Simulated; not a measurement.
Species: Am. Configuration: [Hg] 5f7 6p5.5 7s2 6f0.5 (fractional occupations, a model configuration). All-electron calculation, Dirac Kohn-Sham, PBE, spin-unpolarised, spherical densities, finite nucleus; open shells fill j = l - 1/2 first; Fermi nuclear charge, rms radius 5.9048 fm. Program: a radial shooting solver on a logarithmic mesh with Libxc functionals.

X-ray form factor f0, the Fourier transform of the density (f0(0) = 95):

| sin(theta)/lambda (1/angstrom) | f0 (electrons) |
|---|---|
| 0.05 | 92.998 |
| 0.1 | 89.323 |
| 0.15 | 84.842 |
| 0.2 | 80.216 |
| 0.25 | 75.663 |
| 0.3 | 71.313 |
| 0.4 | 63.570 |
| 0.5 | 57.173 |
| 0.6 | 51.844 |
| 0.8 | 43.375 |
| 1 | 36.945 |
| 1.25 | 30.719 |
| 1.5 | 25.729 |
| 2 | 18.659 |

Cost: the run behind this needed 0.53 s of wall time on one thread (processor not recorded).
